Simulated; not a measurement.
Results of a calculation; reference values are marked as such.
Trend from Fe2+ to Hs2+: ionisation energy by Delta-SCF between NIST ground configurations, and size. Code: a radial shooting solver on a logarithmic mesh with Libxc functionals. Model: scalar-relativistic Kohn-Sham, SCAN, spin-polarised, spherical densities, finite nucleus; open shells are filled with parallel spins first (spin-orbit coupling, left out, can overturn this in heavy ions); meta-GGA in the generalised Kohn-Sham scheme; Fermi nuclear charge, rms radius of each element as measured or else 0.836 A^(1/3) + 0.57 fm.

| species | configuration | IE (eV) | NIST (eV) | kind | -e(HOMO) (eV) | outermost | <r> outermost (bohr) |
|---|---|---|---|---|---|---|---|
| Fe2+ | [Ar] 3d6 | 29.935 | 30.65 | exp. | 22.269 (3d) | 3d | 1.12 |
| Ru2+ | [Kr] 4d6 | 27.580 | 28.470 | semi-emp. | 21.724 (4d) | 4d | 1.54 |
| Os2+ | [Xe] 4f14 5d6 | 26.226 | 25 | theory | 20.872 (5d) | 5d | 1.71 |
| Hs2+ | [Rn] 5f14 6d5 7s1 | 30.023 | 29.3 | semi-emp. | 24.645 (6d) | 7s | 2.47 |

Reference values: NIST Atomic Spectra Database (exp. = measured, semi-emp. = semi-empirical, theory = theoretical value adopted there). Open shells are spherical and high-spin; term and fine-structure splittings are not resolved. Spin-orbit splitting is averaged out at the scalar-relativistic level.

Run times: 8 timed runs behind this took 0.19 to 0.43 s of wall time each (median 0.29 s), on one thread (processor not recorded).
